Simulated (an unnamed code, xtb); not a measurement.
**Relative energy of two structures of C2H9N2Nb**

Structure a: a triplet given by its coordinates. Structure b: a triplet given by its coordinates. Both are isolated molecules in the gas phase, relaxed with PBE0-D4/def2-SVP.

a (Å):

```xyz
14

C    -1.6127   -0.4285   -0.2133
C     0.4063   -1.4615    1.0128
N     0.2505    2.0579    1.0376
N     1.5632    1.0505   -1.5948
Nb    0.4194    0.6634   -0.0147
H    -2.1116    0.5106   -0.5225
H    -2.1330   -0.8668    0.6463
H    -1.5714   -1.1444   -1.0480
H     0.5510   -1.0416    2.0206
H     1.3510   -1.7679    0.5317
H    -0.3508   -2.2505    0.9909
H     0.0625    2.7718    1.7347
H     2.0274    1.9348   -1.7881
H     1.7267    0.4269   -2.3843
```

Close contacts (Å): C1–Nb5 2.32, C2–Nb5 2.36, N3–Nb5 1.76, N4–Nb5 1.99, C1–H6 1.11, C1–H7 1.10, C1–H8 1.10, C2–H9 1.10, C2–H10 1.10, C2–H11 1.09, N3–H12 1.02, N4–H13 1.02, N4–H14 1.02, Nb5–H6 2.59, Nb5–H9 2.66, Nb5–H10 2.66, Nb5–H12 2.76, Nb5–H13 2.71.

b (Å):

```yaml
atoms:
  - { symbol: C, position_ang: [1.3801, 0.9790, -1.9565] }
  - { symbol: C, position_ang: [0.6439, -1.3851, 0.7486] }
  - { symbol: N, position_ang: [0.3333, 1.8012, 1.0724] }
  - { symbol: N, position_ang: [-1.9342, -0.2443, 0.1243] }
  - { symbol: Nb, position_ang: [0.2144, 0.5705, -0.1735] }
  - { symbol: H, position_ang: [-2.6709, 0.0679, -0.5071] }
  - { symbol: H, position_ang: [-2.1687, 0.1176, 1.0509] }
  - { symbol: H, position_ang: [-1.9820, -1.2633, 0.1936] }
  - { symbol: H, position_ang: [-0.0591, -1.7723, 1.5113] }
  - { symbol: H, position_ang: [1.6519, -1.4287, 1.1951] }
  - { symbol: H, position_ang: [0.6391, -2.1188, -0.0883] }
  - { symbol: H, position_ang: [0.4811, 2.4669, 1.8234] }
  - { symbol: H, position_ang: [1.6067, 0.2398, -2.7472] }
  - { symbol: H, position_ang: [1.8517, 1.9405, -2.2182] }
```

Close contacts (Å): C1–Nb5 2.17, C2–Nb5 2.20, N3–Nb5 1.76, N4–Nb5 2.32, C1–H13 1.11, C1–H14 1.10, C2–H9 1.11, C2–H10 1.10, C2–H11 1.11, N3–H12 1.01, N4–H6 1.02, N4–H7 1.02, N4–H8 1.02, Nb5–H7 2.72, Nb5–H10 2.82, Nb5–H11 2.72, Nb5–H12 2.77.

Task: Estimate E(b) − E(a) at the level CCSD(T)/def2-SVP + ΔMP2/def2-TZVPP.

Result: Calculated at CCSD(T)/def2-SVP + ΔMP2/def2-TZVPP: E(b) − E(a) = −1.68 kcal/mol, so structure b lies lower.

How the difference moves with the method:

| level | geometry | E(b) − E(a) (kcal/mol) | departure from the last row (kcal/mol) | job, with rough time for the two |
| --- | --- | --- | --- | --- |
| PBE0-D4/def2-SVP | PBE0-D4/def2-SVP | −1.15 | +0.53 | optimisation, 12 min |
| HF/def2-SVP | PBE0-D4/def2-SVP | −17.84 | −16.16 | part of the CCSD(T) run |
| MP2/def2-SVP | PBE0-D4/def2-SVP | −4.91 | −3.23 | part of the CCSD(T) run |
| CCSD(T)/def2-SVP | PBE0-D4/def2-SVP | −3.87 | −2.20 | single point |
| CCSD(T)/def2-SVP + ΔMP2/def2-TZVPP | PBE0-D4/def2-SVP | −1.68 |  | single point, 11 min |

The levels shown agree on the order. The largest departure from CCSD(T)/def2-SVP + ΔMP2/def2-TZVPP is that of HF/def2-SVP, 16.16 kcal/mol. Levels run at GFN2-xTB geometries aren't shown. The last row adds to CCSD(T) the change of the MP2 difference between the two basis sets, here +2.20 kcal/mol. The triplet state of a needn't be its ground state. The triplet state of b needn't be its ground state.

With thermal terms from frequencies at re-optimised GFN2-xTB minima (ideal gas, soft modes damped towards free rotors, one conformer each, 298.15 K, 1 atm): on the last row, ΔE + ΔZPE = −1.65, ΔH = −1.26, ΔG = −2.39 kcal/mol.

Open shells are spin-unrestricted. The correlated steps freeze 4 core orbitals. Atoms past krypton carry core potentials in the def2 sets and no spin–orbit term is included. Programs: unnamed code, xtb 6.7.1; the last row on 2 threads of Arm Neoverse V2 on a shared host.
